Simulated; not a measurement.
thallium atom (Tl), doublet (core potentials on Tl).

The program was given this input:
Input:
```yaml
crystal:
  periodic: [false, false, false]
  atoms:
    - {symbol: Tl, position_ang: [0.00000000, 0.00000000, 0.00000000]}
basis:
  gaussian:
    orbitals: def2-SV_P_.json
hamiltonian:
  xc: hf
magnetization: {spin_polarized: true, initial_magnetization: 1}
```
The basis file holds def2-SV(P) in the JSON format of the Basis Set Exchange.

Problem. What total energy does HF/def2-SV(P) give?

Solution. -171.513399 Ha

Problem. Predict the <S^2> from HF/def2-SV(P).

Solution. 0.758
